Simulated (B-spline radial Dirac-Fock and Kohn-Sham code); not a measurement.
**Ts 6s: cross section and angular parameters**

System: the free tennessine atom, configuration 1s2 2s2 2p6 3s2 3p6 3d10 4s2 4p6 4d10 4f14 5s2 5p6 5d10 5f14 6s2 6p6 6d10 7s2 7p5 (predicted ground configuration); threshold 213.8 eV (orbital energy of the model). Calculated with a radial finite-basis atomic code, using Dirac-Hartree-Slater photoionisation with a Latter tail; cross sections with all multipoles, angular parameters from the dipole term and its interference with E2.

Input of the calculation (task.json; shells as n, l, electrons):

```json
{"items": [{
  "Z": 117,
  "q": 0,
  "cfg": [[1, 0, 2], [2, 0, 2], [2, 1, 6], [3, 0, 2], [3, 1, 6], [3, 2, 10], [4, 0, 2], [4, 1, 6], [4, 2, 10], [4, 3, 14], [5, 0, 2], [5, 1, 6], [5, 2, 10], [5, 3, 14], [6, 0, 2], [6, 1, 6], [6, 2, 10], [7, 0, 2], [7, 1, 5]],
  "A": 294,
  "rrms": 6.1289,
  "do": "xps",
  "hv": [62.4, 68.0, 76.0, 83.5, 97.2, 113.0, 120.0, 200, 300, 400, 591.0, 710.0, 997.0, 1140.0, 1150.0, 1380.0, 1486.9, 1530.0, 1630.0, 1880.0, 2000, 3680.0, 4200.0, 4750.0, 6000, 9251.7, 11000.0, 11100.0, 12000, 14100.0]
}]}
```

Run with: `python xray2_run.py task.json out`

For linearly polarised light dσ/dΩ = σ/(4π) [1 + β P₂(cos θ) + (δ + γ cos²θ) sin θ cos φ], with θ from the polarisation vector and φ the angle between the beam and the projection of the electron momentum on the plane normal to the polarisation.

```
hν (eV)  σ (kb)       β       γ
    300     101  -0.360   0.066
    400    52.6  -0.509  -0.036
    591    23.6  -0.526  -0.039
    710    16.7  -0.471   0.016
    997    9.10  -0.305   0.179
   1140    7.23  -0.212   0.270
   1150    7.12  -0.206   0.276
   1380    5.22  -0.073   0.419
 1486.9       ?       ?       ?
   1530    4.38  -0.001   0.501
   1630    3.93   0.041   0.550
   1880    3.10   0.139   0.657
   2000    2.80   0.183   0.702
   3680    1.02   0.592   1.087
   4200   0.822   0.667   1.129
   4750   0.670   0.734   1.150
   6000   0.455   0.855   1.149
 9251.7   0.221   1.056   0.993
  11000   0.164   1.122   0.866
  11100   0.161   1.126   0.859
  12000   0.141   1.153   0.791
  14100   0.106   1.207   0.637
```

Question: Give the values at Al Kα (taken as 1486.9 eV).

Answer: σ = 4.59 kb, β = -0.021, γ = 0.479.
